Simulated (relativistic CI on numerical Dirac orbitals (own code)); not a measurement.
## Level scheme of Rg LXXXIV

Method of calculation: Dirac-Coulomb-Breit CI, orbitals from a KLI potential per configuration, model QED, unscaled Slater integrals (own radial code, finite nucleus).

CI space (outside the closed core [Ne] 3s2): 3p⁶3d¹⁰, 3p⁶3d⁹4s, 3p⁶3d⁹4p, 3p⁶3d⁹4d, 3p⁵3d¹⁰4s, 3p⁶3d⁹4f, 3p⁶3d⁸4s², 3p⁵3d¹⁰4p, 3p⁶3d⁸4s4p, 3p⁶3d⁸4s4d, 3p⁶3d⁹5s, 3p⁶3d⁸4p², 3p⁵3d¹⁰4d, 3p⁵3d⁹4s², 3p⁶3d⁹5p, 3p⁵3d¹⁰4f. Levels of other configurations are missing.

```tsv
No.	Configuration	Term	J	E (eV)	%	Landé g	Lifetime (s)	jj configuration (%)
1	3p⁶3d¹⁰	¹S	0	0.00	100			closed (100)
2	3p⁶3d⁹4s	³D	3	3889.52	100	1.307		3d5/2^5 4s (100)
3	3p⁶3d⁹4s	¹D	2	3893.46	59	1.038	9.26e-12	3d5/2^5 4s (100)
4	3p⁶3d⁹4p	³P°	2	4091.50	49	1.263	8.28e-12	3d5/2^5 4p1/2 (100)
5	3p⁶3d⁹4p	³F°	3	4092.82	45	1.083	8.23e-12	3d5/2^5 4p1/2 (100)
6	3p⁶3d⁹4s	³D	1	4345.67	100	0.466	1.29e-09	3d3/2^3 3d5/2^6 4s (100)
7	3p⁶3d⁹4s	³D	2	4347.63	59	1.070	1.09e-11	3d3/2^3 3d5/2^6 4s (100)
8	3p⁶3d⁹4p	³F°	2	4546.27	75	0.736	8.31e-12	3d3/2^3 3d5/2^6 4p1/2 (100)
9	3p⁶3d⁹4p	³D°	1	4553.90	50	0.803	1.22e-14	3d3/2^3 3d5/2^6 4p1/2 (100)
10	3p⁵3d¹⁰4s	³P°	2	5009.00	70	1.383	2.08e-13	3p3/2^3 4s (70)
11	3p⁵3d¹⁰4s	¹P°	1	5011.68	42	1.115	3.32e-15	3p3/2^3 4s (63)
12	3p⁶3d⁹4p	³F°	4	5031.81	100	1.227	4.16e-14	3d5/2^5 4p3/2 (100)
13	3p⁶3d⁹4p	³D°	3	5041.20	71	1.215	4.07e-14	3d5/2^5 4p3/2 (100)
14	3p⁶3d⁹4p	¹D°	2	5047.55	33	1.270	3.22e-14	3d5/2^5 4p3/2 (70)
15	3p⁶3d⁹4p	¹P°	1	5054.01	38	1.088	2.58e-14	3d5/2^5 4p3/2 (63)
16	3p⁵3d¹⁰4p	³P	1	5213.24	45	1.481	3.92e-13	3p3/2^3 4p1/2 (91)
17	3p⁵3d¹⁰4p	³D	2	5220.98	48	1.139	1.30e-13	3p3/2^3 4p1/2 (96)
18	3p⁶3d⁹4d	³G	4	5307.29	50	1.025	3.64e-14	3d5/2^5 4d3/2 (100)
19	3p⁶3d⁹4d	³P	1	5311.76	45	1.483	2.68e-14	3d5/2^5 4d3/2 (91)
20	3p⁶3d⁹4d	³F	3	5314.98	50	1.061	3.56e-14	3d5/2^5 4d3/2 (100)
21	3p⁶3d⁹4d	³D	2	5315.22	48	1.148	3.08e-14	3d5/2^5 4d3/2 (96)
22	3p⁶3d⁹4d	¹P	1	5473.57	56	1.164	5.64e-13	3d5/2^5 4d5/2 (100)
23	3p⁶3d⁹4d	³G	5	5476.06	100	1.179	5.26e-13	3d5/2^5 4d5/2 (100)
24	3p⁶3d⁹4p	³P°	0	5483.52	100		4.20e-14	3d3/2^3 3d5/2^6 4p3/2 (100)
25	3p⁶3d⁹4d	³D	3	5484.01	61	1.177	5.16e-13	3d5/2^5 4d5/2 (100)
26	3p⁶3d⁹4d	¹D	2	5486.59	48	1.173	3.85e-13	3d5/2^5 4d5/2 (100)
27	3p⁶3d⁹4d	³F	4	5487.22	80	1.180	5.05e-13	3d5/2^5 4d5/2 (100)
28	3p⁶3d⁹4p	³F°	3	5490.35	53	1.044	4.14e-14	3d3/2^3 3d5/2^6 4p3/2 (100)
29	3p⁶3d⁹4p	³P°	1	5490.50	52	1.032	2.70e-14	3d3/2^3 3d5/2^6 4p3/2 (100)
30	3p⁶3d⁹4p	³D°	2	5495.62	53	1.043	4.06e-14	3d3/2^3 3d5/2^6 4p3/2 (100)
31	3p⁶3d⁹4d	³P	0	5538.18	61		2.93e-13	3d5/2^5 4d5/2 (95)
32	3p⁶3d⁹4f	³P°	0	5739.81	100		8.03e-13	3d5/2^5 4f5/2 (100)
33	3p⁶3d⁹4f	³P°	1	5746.93	64	1.116	7.71e-14	3d5/2^5 4f5/2 (97)
34	3p⁶3d⁹4f	³H°	5	5750.72	52	1.006	7.74e-13	3d5/2^5 4f5/2 (100)
35	3p⁶3d⁹4f	³D°	2	5755.33	53	1.032	7.59e-13	3d5/2^5 4f5/2 (100)
36	3p⁶3d⁹4f	³F°	3	5760.41	54	1.025	7.52e-13	3d5/2^5 4f5/2 (99)
37	3p⁶3d⁹4f	³G°	4	5761.51	51	1.009	7.45e-13	3d5/2^5 4f5/2 (100)
38	3p⁶3d⁹4d	³G	3	5761.96	82	0.775	3.61e-14	3d3/2^3 3d5/2^6 4d3/2 (100)
39	3p⁶3d⁹4d	³D	1	5762.34	55	0.784	3.68e-14	3d3/2^3 3d5/2^6 4d3/2 (100)
40	3p⁶3d⁹4d	³F	2	5773.31	67	0.777	3.49e-14	3d3/2^3 3d5/2^6 4d3/2 (100)
41	3p⁶3d⁹4f	³H°	6	5803.85	100	1.147	1.82e-12	3d5/2^5 4f7/2 (100)
42	3p⁶3d⁹4f	¹D°	2	5807.28	53	1.110	1.62e-12	3d5/2^5 4f7/2 (100)
43	3p⁶3d⁹4f	³F°	4	5815.47	65	1.142	1.76e-12	3d5/2^5 4f7/2 (100)
44	3p⁶3d⁹4f	³G°	5	5818.14	83	1.147	1.73e-12	3d5/2^5 4f7/2 (100)
45	3p⁶3d⁹4f	³D°	3	5819.54	46	1.124	1.70e-12	3d5/2^5 4f7/2 (99)
46	3p⁶3d⁹4d	¹S	0	5824.59	60		3.20e-14	3d3/2^3 3d5/2^6 4d3/2 (94)
47	3p⁶3d⁹4f	¹P°	1	5857.16	48	0.960	4.69e-16	3d5/2^5 4f7/2 (96)
48	3p⁶3d⁹4d	³P	1	5930.69	51	1.477	5.17e-13	3d3/2^3 3d5/2^6 4d5/2 (100)
49	3p⁶3d⁹4d	³G	4	5934.91	50	1.030	5.20e-13	3d3/2^3 3d5/2^6 4d5/2 (100)
50	3p⁶3d⁹4d	³D	2	5938.92	50	1.147	4.72e-13	3d3/2^3 3d5/2^6 4d5/2 (100)
51	3p⁶3d⁹4d	³F	3	5941.97	50	1.065	5.04e-13	3d3/2^3 3d5/2^6 4d5/2 (100)
52	3p⁵3d¹⁰4p	³D	3	6163.20	100	1.310	2.88e-14	3p3/2^3 4p3/2 (100)
53	3p⁵3d¹⁰4p	¹P	1	6163.88	56	1.308	2.96e-14	3p3/2^3 4p3/2 (100)
54	3p⁵3d¹⁰4p	³P	2	6172.62	67	1.311	2.85e-14	3p3/2^3 4p3/2 (100)
55	3p⁶3d⁹4f	³H°	4	6206.64	84	0.813	7.62e-13	3d3/2^3 3d5/2^6 4f5/2 (100)
56	3p⁶3d⁹4f	³F°	2	6211.88	53	0.850	7.54e-13	3d3/2^3 3d5/2^6 4f5/2 (100)
57	3p⁵3d¹⁰4p	¹S	0	6212.69	64		2.85e-14	3p3/2^3 4p3/2 (98)
58	3p⁶3d⁹4f	³G°	3	6220.81	69	0.818	7.32e-13	3d3/2^3 3d5/2^6 4f5/2 (100)
59	3p⁶3d⁹4f	¹P°	1	6248.00	52	0.908	4.12e-16	3d3/2^3 3d5/2^6 4f5/2 (99)
60	3p⁶3d⁹4f	³P°	2	6260.46	51	1.289	1.74e-12	3d3/2^3 3d5/2^6 4f7/2 (100)
61	3p⁶3d⁹4f	³H°	5	6265.28	47	1.022	1.76e-12	3d3/2^3 3d5/2^6 4f7/2 (100)
62	3p⁶3d⁹4f	³F°	3	6271.61	42	1.130	1.72e-12	3d3/2^3 3d5/2^6 4f7/2 (100)
63	3p⁶3d⁹4f	³G°	4	6273.79	46	1.060	1.72e-12	3d3/2^3 3d5/2^6 4f7/2 (100)
64	3p⁵3d¹⁰4d	³P°	0	6433.14	100		2.76e-14	3p3/2^3 4d3/2 (100)
65	3p⁵3d¹⁰4d	³F°	3	6440.21	53	1.042	2.62e-14	3p3/2^3 4d3/2 (100)
66	3p⁵3d¹⁰4d	³P°	1	6440.26	56	1.065	8.33e-15	3p3/2^3 4d3/2 (100)
67	3p⁵3d¹⁰4d	³D°	2	6446.54	54	1.047	2.64e-14	3p3/2^3 4d3/2 (100)
68	3p⁵3d¹⁰4d	³F°	4	6609.56	100	1.230	7.99e-14	3p3/2^3 4d5/2 (100)
69	3p⁵3d¹⁰4d	¹P°	1	6613.73	61	1.078	1.17e-15	3p3/2^3 4d5/2 (100)
70	3p⁵3d¹⁰4d	¹D°	2	6613.90	47	1.193	8.32e-14	3p3/2^3 4d5/2 (100)
```

Energies count from the lowest computed level; ° marks odd parity; lifetimes are radiative, by E1, M1, E2, M2 decay to levels of this space only; some are left blank where a channel outside the calculation adds to the decay or the decay crosses a small, uncertain gap. Filled j subshells are mostly left out of the jj labels.

The mean weight of the leading LS term, summed over parents, in these 70 levels is 63 %, and that of the leading jj configuration (from the same eigenvectors) 97 %, so jj coupling describes them better and the LS labels are nominal.

At this charge energies of transitions that change n are usually good to better than 1 %, and those within a shell (Δn = 0) to a few per cent.

LS names give the leading component of a level, which can be under half, so a name can repeat, a term be missing and a line seem to break the LS rules.

The calculation behind this took 0.75 s of wall time on one thread (processor not recorded).
